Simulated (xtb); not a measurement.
The aim was a calculation of propylene carbonate (C$_{4}$H$_{6}$O$_{3}$), singlet, geometry from GFN2-xTB with xtb with GFN2-xTB.

xtb was given this input:
```
$ xtb mol.xyz --gfn 2 --chrg 0 --uhf 0 --json

# file mol.xyz
12

C     2.21962045   -0.20119725    0.32306914
C     0.98163898   -0.30214099   -0.55771797
C     0.00068743   -1.41056655   -0.11302139
O    -1.14775836   -0.70655632    0.31379241
C    -0.99913214    0.61285870    0.09602670
O    -1.82020526    1.42927110    0.34772876
O     0.19791475    0.87896721   -0.44708861
H     1.93226486   -0.08500498    1.36560091
H     2.80798888    0.66293656    0.02789304
H     2.82287087   -1.09801268    0.21288145
H     1.27127867   -0.40860893   -1.60890713
H    -0.27919273   -2.08336269   -0.92859904
H     0.38829187   -1.99512678    0.72553141
```

What the program printed (banner, timings and long lists left out):

```
   ID    Z sym.   atoms
    1    6 C      1-3, 5
    2    8 O      4, 6, 7
    3    1 H      8-12

           -------------------------------------------------
          |                Calculation Setup                |
           -------------------------------------------------

           -------------------------------------------------
          |                 G F N 2 - x T B                 |
           -------------------------------------------------

          ...................................................
          :                      SETUP                      :
          :.................................................:
          :  # basis functions                  33          :
          :  # atomic orbitals                  33          :
          :  # shells                           19          :
          :  # electrons                        39          :
          :  max. iterations                   250          :
          :  Hamiltonian                  GFN2-xTB          :
          :  restarted?                      false          :
          :  GBSA solvation                  false          :
          :  PC potential                    false          :
          :  electronic temp.          300.0000000     K    :
          :  accuracy                    1.0000000          :
          :  -> integral cutoff          0.2500000E+02      :
          :  -> integral neglect         0.1000000E-07      :
          :  -> SCF convergence          0.1000000E-05 Eh   :
          :  -> wf. convergence          0.1000000E-03 e    :
          :  Broyden damping             0.4000000          :
          :  net charge                          0          :
          :  unpaired electrons                  0          :
          ...................................................

 iter      E             dE          RMSdq      gap      omega  full diag
   1    -23.4138768 -0.234139E+02  0.474E+00    4.65       0.0  T
   2    -23.4532175 -0.393407E-01  0.251E+00    4.24       1.0  T
   3    -23.4543011 -0.108352E-02  0.124E+00    4.39       1.0  T
   4    -23.4561977 -0.189662E-02  0.133E-01    4.20       1.0  T
   5    -23.4562589 -0.612271E-04  0.636E-02    4.23       1.0  T
   6    -23.4562623 -0.336079E-05  0.218E-02    4.22       1.3  T
   7    -23.4562633 -0.990678E-06  0.905E-03    4.23       3.2  T
   8    -23.4562635 -0.236106E-06  0.348E-03    4.22       8.3  T
[...]
         :: total energy             -23.262795220778 Eh    ::
[...]
    10   1 H        0.925     0.066     2.135     2.285
    11   1 H        0.924     0.071     2.072     2.251
    12   1 H        0.924     0.084     1.942     2.179

 Mol. C6AA /au·bohr⁶  :       1509.564956
 Mol. C8AA /au·bohr⁸  :      33791.764721
 Mol. α(0) /au        :         57.559571

Wiberg/Mayer (AO) data.
largest (>0.10) Wiberg bond orders for each atom

 ---------------------------------------------------------------------------
     #   Z sym  total        # sym  WBO       # sym  WBO       # sym  WBO
 ---------------------------------------------------------------------------
     1   6 C    3.984 --     8 H    0.983     2 C    0.983    10 H    0.981
                             9 H    0.980
     2   6 C    3.925 --     3 C    1.017     1 C    0.983     7 O    0.940
                            11 H    0.938
     3   6 C    3.262 --     4 O    1.120     2 C    1.017    12 H    0.967
     4   8 O    2.382 --     3 C    1.120     5 C    1.052     6 O    0.121
     5   6 C    3.924 --     6 O    1.734     7 O    1.087     4 O    1.052
     6   8 O    2.084 --     5 C    1.734     7 O    0.150     4 O    0.121
     7   8 O    2.292 --     5 C    1.087     2 C    0.940     6 O    0.150
     8   1 H    0.995 --     1 C    0.983
     9   1 H    0.995 --     1 C    0.980
    10   1 H    0.996 --     1 C    0.981
    11   1 H    0.994 --     2 C    0.938
    12   1 H    0.992 --     3 C    0.967
 ---------------------------------------------------------------------------

Topologies differ in total number of bonds
Writing topology from bond orders to xtbtopo.mol

molecular dipole:
                 x           y           z       tot (Debye)
 q only:        1.569      -1.090      -0.411
   full:        1.589      -1.132      -0.609       5.194
molecular quadrupole (traceless):
                xx          xy          yy          xz          yz          zz
 q only:       -0.039       2.014      -1.725       1.336       1.182       1.764
  q+dip:       -1.775       4.423      -3.477       2.040       1.812       5.252
   full:       -1.541       3.956      -3.519       2.309       1.791       5.060

           -------------------------------------------------
          | TOTAL ENERGY              -23.262795220778 Eh   |
          | GRADIENT NORM               0.063071604798 Eh/α |
          | HOMO-LUMO GAP               4.224209500269 eV   |
           -------------------------------------------------

normal termination of xtb
```

What went wrong, and how is it mended?

The first line of the XYZ file counts one atom too few. The run ends without an error, but with the wrong result: -23.26280 Eh against -23.85799 Eh for the correct input (373.5 kcal/mol). Signs: gap 4.22 eV in place of 6.30 eV; gradient norm 0.063 Eh/bohr in place of 0.000 Eh/bohr. Mend: give the true count.
```diff
 # file mol.xyz
-12
+13
```
